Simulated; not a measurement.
Kinetic energies: the exact non-interacting value of the Kohn-Sham orbitals and orbital-free approximations, as 100 (|E| - |E exact|)/|E exact|, negative where the magnitude is too small. Species: Kr [Kr]; Rn [Rn]; Sn4+ [Kr] 4d10; Ca [Ar] 4s2; He [He]. Method: non-relativistic Kohn-Sham, exchange-only B88, spin-polarised, spherical densities, point nucleus; computed with a radial shooting solver on a logarithmic mesh with Libxc functionals. Every spin shell is full or empty, so the densities are truly spherical. Functionals are evaluated on that one density, not self-consistently.

| functional | Kr | Rn | Sn4+ | Ca | He |
|---|---|---|---|---|---|
| exact (hartree) | 2752.10 | 21866.8 | 6019.71 | 676.753 | 2.86338 |
| Thomas-Fermi | -5.87 | -4.49 | -5.29 | -6.95 | -11.44 |
| von Weizsacker | -53.66 | -65.46 | -58.42 | -43.36 | 0.00 |
| TF + vW | +40.46 | +30.05 | +36.29 | +49.70 | +88.56 |
| TF + vW/5 | +3.39 | +2.41 | +3.03 | +4.38 | +8.56 |
| LC94 | +0.04 | +0.04 | +0.07 | +0.08 | -0.63 |
| revAPBEK | +0.33 | +0.19 | +0.31 | +0.51 | +0.20 |
| Thakkar | -0.48 | -0.79 | -0.57 | -0.21 | -0.31 |
| PG1 | +17.19 | +12.07 | +15.10 | +22.40 | +50.90 |
| DePristo-Kress | -0.08 | -0.19 | -0.09 | +0.01 | -0.61 |
| Ernzerhof | -0.39 | -0.46 | -0.39 | -0.14 | +2.86 |

Run times: 5 timed runs behind this took 0.04 to 0.21 s of wall time each (median 0.13 s), on one thread (processor not recorded).
